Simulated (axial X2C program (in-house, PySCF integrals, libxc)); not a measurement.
Values are calculated unless marked as measured or tabulated.
**AcF⁺: input and output of an open-shell CI run**

Program: an axial X2C code built on PySCF integrals.

Input and command:
```json
{"zs": [89, 9], "q": 1, "bas": ["dyall-v3z", "dyall-v3z"], "r0": 2.35, "metal": 0, "shells": [[3, [0, 1, 2, 3], 0], [0, [0], 1], [2, [1, 2], 0]], "fix": 0, "emax": 2.2, "nroots": 6}
```
```bash
python soci.py task.json out
```

Keys: zs atomic numbers; q charge; bas basis sets; r0 starting distance in Å; metal index of the metal atom; shells open shells as [l, |m| values, electrons]; fix electron count of the first shell held; emax energy window in eV; nroots roots for each Ω.

Output at R = 2.090 Å:

```
average of configuration f0 s1 d(πδ)0
basis functions 231  fitting functions 1174
iter      average energy  largest gradient
   1     -25824.518581618   8.60e+00
   2     -25824.753466331   5.29e-02
   3     -25824.753953750   2.39e-02
   4     -25824.754037946   4.08e-03
   5     -25824.754044125   8.35e-04
   6     -25824.754044369   7.90e-05
   7     -25824.754044394   7.71e-05
   8     -25824.754044397   8.60e-06
converged
CI levels
2*Omega        energy/Eh    cm-1   g(par)  dipole/D  leading shell counts
    1    -25824.75404440        0   1.999   -3.886  {'0 1 0': 1.0}
    3    -25824.72020504     7427   2.010   -5.221  {'0 0 1': 1.0}
    5    -25824.71391234     8808   6.002   -5.186  {'0 0 1': 1.0}
    1    -25824.69712439    12492   0.120   -1.788  {'0 0 1': 1.0}
    3    -25824.68835807    14416   3.991   -2.323  {'0 0 1': 1.0}
```

Dipoles in the output refer to the first atom as origin, so for this ion they depend on that choice.

Dynamic correlation is missing, so gaps between terms are too wide and other configurations may lie lower; the lowest level listed is that of this model, not necessarily the ground state. At most 6 roots were kept for each Ω > 0 (twice that for Ω = 0) within 2.2 eV of the lowest, so higher up levels can be missing between those listed; levels with Ω > 0 are doubly degenerate and listed once, Ω = 0 levels singly. States that fill the shells left empty in the average are placed too high.

Timing: the calculation behind this (2 atoms in its input) took 1.5 s of wall time on one thread of Arm Neoverse V1. The host was shared, so the time is rough.
